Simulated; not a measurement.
Reactions of H8OSi2Sn, SMILES `O[SiH2][SnH2][SiH3]`.

Isolated molecules relaxed with PBE0-D4/def2-TZVP; ΔE leaves out vibrations. CCSD(T)/CBS adds triple-zeta CCSD(T) − MP2 to the extrapolated MP2 energy (def2 sets, frozen cores). This one scheme is used for every species. DFT in def2-TZVPP. Elements past krypton have def2 core potentials. For Ge, Sn outer-core shells are correlated without core-valence functions, which leaves a few kJ/mol of doubt a bond. Scalar relativity is left out up to krypton. Each species was taken in one conformer, which may not be the lowest.

```csv
reaction,CCSD(T)/CBS(def2) (kJ/mol)
`O[SiH2][SnH2][SiH3]` + H₂S → `[SiH3][SnH2][SH]` + `O[SiH3]`,-39
`O[SiH2][SnH2][SiH3]` + `[CH3][Al]([OH])[OH]` → `O[SiH2][Al]([OH])[OH]` + `[CH3][SnH2][SiH3]`,?
`O[SiH2][SnH2][SiH3]` → `O[SiH]` + `[SiH3][SnH3]`,?
`O[SiH2][SnH2][SiH3]` + `[CH3][GeH2][SH]` → `O[SiH2][GeH2][SH]` + `[CH3][SnH2][SiH3]`,21
`O[SiH2][SnH2][SiH3]` + `CCl` → `[SiH3][SnH2][CH2]Cl` + `O[SiH3]`,44
`O[SiH2][SnH2][SiH3]` → `[SiH3][SiH2][O][SnH3]`,20
`O[SiH2][SnH2][SiH3]` + `CCCO` → `C[CH2][SnH2][SiH3]` + `OC[SiH2]O`,30
`O[SiH2][SnH2][SiH3]` + `FCS` → `F[CH2][SnH2][SiH3]` + `O[SiH2]S`,-56
```

Fill in the missing values. (An estimate is asked.)

The program gave: `O[SiH2][SnH2][SiH3]` + `[CH3][Al]([OH])[OH]` → `O[SiH2][Al]([OH])[OH]` + `[CH3][SnH2][SiH3]`: +45.9 kJ/mol; `O[SiH2][SnH2][SiH3]` → `O[SiH]` + `[SiH3][SnH3]`: +207.2 kJ/mol.

Largest T1 diagnostic: 0.016, for `O[SiH]`.

Wall times of runs on species here (3 to 14 atoms): PBE0-D4/def2-TZVPP single point (20 runs), 0.25 to 6 s each on 2 to 4 threads, plus one NVIDIA H100 GPU for one of the runs; PBE0-D4/def2-TZVP vibrational analysis (13 runs), 2.9 s to 5.4 min each on 2 to 4 threads. They ran on various AMD EPYC, Arm Neoverse and Intel Xeon processors (where recorded). Some hosts and some GPUs were shared with other jobs. The program was a development build.
